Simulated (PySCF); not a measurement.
C4H10Be (SMILES C[CH2][Be][CH2]C), singlet, geometry from GFN2-xTB (such geometries of metal compounds can be far from the true shape). Base run: PySCF with HF/STO-3G.

The PySCF input:
```python
from pyscf import gto, scf

mol = gto.Mole()
mol.atom = '''
    Be   -0.090810    0.018725    0.200271
    C     1.320707   -0.711486    0.897724
    C     1.442516   -2.219689    0.603341
    H     1.375297   -0.608689    1.987489
    H     2.259150   -0.258076    0.558255
    H     1.493977   -2.408348   -0.466839
    H     0.588062   -2.766292    0.996696
    H     2.343121   -2.634096    1.059331
    C    -1.494221    0.747264   -0.515060
    C    -1.249628    2.179915   -1.028732
    H    -2.351340    0.809948    0.165053
    H    -1.893025    0.182582   -1.365698
    H    -0.471278    2.197469   -1.788595
    H    -0.940106    2.838883   -0.220306
    H    -2.156861    2.595690   -1.470105
'''
mol.basis = 'sto-3g'
mol.charge = 0
mol.spin = 0
mol.verbose = 4
mol.build()

mf = scf.RHF(mol)
mf.kernel()
```

The base run was repeated with changes; each row names its change, and settings that it needs were set with it.

```
change                                                            ΔE vs base (eV)  <S^2>  SCF cycles  dipole (D)
----------------------------------------------------------------  ---------------  -----  ----------  ----------
base                                                                         0.00  0.000           8        0.05
reference = unrestricted                                                     0.00  0.000           9        0.05
charge = 0; multiplicity = 5; reference = restricted open-shell             12.22  6.000          12        0.24
charge = 2; multiplicity = 1                                                25.27  0.000          13           -
charge = 1; multiplicity = 4                                                13.34  3.755          14           -
charge = 1; multiplicity = 2; reference = restricted open-shell              8.68  0.750           8           -
charge = 1; multiplicity = 2                                                  [?]    [?]          11           -
charge = -1; multiplicity = 2                                                5.95  0.771          11           -
charge = 0; multiplicity = 3                                                 7.11  2.014          11        0.03
charge = -1; multiplicity = 2; reference = restricted open-shell              [?]  0.750           8           -
charge = 0; multiplicity = 5                                                  [?]    [?]          14        0.24
```

Task: Complete the blanks.

Result: 
- charge = 1; multiplicity = 2, ΔE vs base (eV): 8.44
- charge = 1; multiplicity = 2, <S^2>: 0.800
- charge = -1; multiplicity = 2; reference = restricted open-shell, ΔE vs base (eV): 6.05
- charge = 0; multiplicity = 5, ΔE vs base (eV): 12.19
- charge = 0; multiplicity = 5, <S^2>: 6.003

Open shells are given as the SCF converged; they aren't shown to be the lowest states, and a large step between rows can be another state.

All states are at the same geometry, so the differences are vertical. Another spin state of an ion may lie lower. Anions depend strongly on diffuse functions, and one that lies above the neutral species isn't bound at this level. A row whose <S^2> is well above S(S+1) is a mixture of spin states.
